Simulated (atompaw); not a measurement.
Rh: PAW (atompaw) pseudisation with PBE, scalar-relativistic reference atom.

- Element: rhodium
- Generator: atompaw 4.2.0.5
- Type: PAW
- Functional: PBE
- Relativity: scalar-relativistic
- Frozen core: [Ar] 3d10
- Valence charge: 17
- Reference configuration: 4s2 4p6 4d8 5s1 5p0
- Partial waves: 4s (bound): rc 1.25 bohr; 5s (bound): rc 1.45 bohr; 4p (bound): rc 1.45 bohr; 5p (bound, empty): rc 2.15 bohr; 4d (bound): rc 2.15 bohr; 4d channel at -0.1 Ry: rc 1.35 bohr
- Local potential: troulliermartins scheme with l = 3 at 0 Ry, radius 1.95 bohr
- Core correction: smooth core density matched at 1.65 bohr
- Augmentation charge: besselshape compensation charge, radius 1.60 bohr; PAW radius 2.15 bohr; waves and projectors: custom polynom vanderbiltortho

All-electron outer shells of the reference configuration (PBE, scalar-relativistic, ld1.x):

| shell | level (eV) | outermost node (bohr) | outermost maximum (bohr) |
| --- | --- | --- | --- |
| 3p | -482.86 | 0.15 | 0.34 |
| 3d | -300.61 | – | 0.29 |
| 4s | -82.49 | 0.47 | 0.88 |
| 4p | -50.42 | 0.47 | 0.94 |
| 4d | -5.94 | 0.46 | 1.14 |
| 5s | -4.30 | 1.19 | 2.63 |
| 5p | -0.85 | 1.35 | 3.93 |

Question: Is a potential produced?

Answer: No. atompaw 4.2.0.5 stopped with "atompaw: The overlap operator has at least one negative eigenvalue!": the overlap operator built from these waves and projectors is not positive definite.

Cost: the atompaw run behind this lasted 8.6 s of wall time on one thread (processor not recorded).
